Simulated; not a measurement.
Which is lower?

The two ends of one reaction step of CH4AlClO2, singlet (PBE0-D4/def2-TZVP).

A:

```tsv
atom	x (Å)	y (Å)	z (Å)
Al1	-0.4869	-0.5570	1.1820
O2	-0.8175	0.9262	1.9087
O3	0.1581	-0.7504	-0.3474
C4	0.5881	0.0563	-1.4026
H5	0.4771	1.1274	-1.1911
Cl6	-0.9156	-2.2694	2.2733
H7	-0.6602	1.7747	1.4995
H8	0.0129	-0.1703	-2.3058
H9	1.6439	-0.1375	-1.6164
```

B:

```
atom    x (Å)    y (Å)    z (Å)
 Al1  -0.3844  -0.5915   0.2694
  O2  -0.5665   1.2098   0.9719
  O3   1.2575  -0.3218  -0.2067
  C4   0.4104  -0.4777  -1.4259
  H5   0.3505   1.4978   0.8121
 Cl6  -1.3917  -1.7033   1.7401
  H7  -0.7874   1.3275   1.9032
  H8   0.6938  -1.3552  -2.0088
  H9   0.4179   0.4146  -2.0552
```

Computed with an electronic-structure code (basis: def2-TZVPP); correlated methods freeze the cores. B3LYP uses VWN-RPA correlation.

Which structure is lower at CCSD(T), and by how much? (To be estimated.)

Computed: A, by 249.6 kJ/mol (electronic energy, against the other). By their contacts, A is CH₄AlClO₂ ([CH3][O][Al]([OH])[Cl]) and B is CH₄AlClO₂ ([OH2][Al]1([Cl])[CH2][O]1).

All methods give the same order:

```tsv
method	E(B) − E(A) (kJ/mol)
SPW92	218.6
PBE-D4	228.8
BLYP-D4	246.7
r2SCAN-D4	242.0
B97M-V	244.8
PBE0-D4	241.0
B3LYP-D4	255.4
r2SCAN0-D4	249.7
BHLYP-D4	269.4
CAM-B3LYP-D4	258.7
wB97X-V	249.9
wB97M-V	244.8
B2PLYP	256.3
PBE-QIDH	250.2
RPA on PBE	246.3
HF	293.6
MP2	251.9
CCSD	257.6
CCSD(T)	249.6
```

The T1 diagnostic stays at or below 0.012.

Labels in which every atom is bracketed show which atoms are joined, not bond orders.

For scale, one of the runs: CCSD(T)/def2-TZVPP, 233 basis functions, launched by `dft run in.yaml --threads 4 --pin off --events-out ev --progress --plain --max-ram 9574MiB`. Hardware: 4 CPU threads of an Intel Xeon, shared host. Wall time 2.2 min; peak host memory 4.1 GiB.
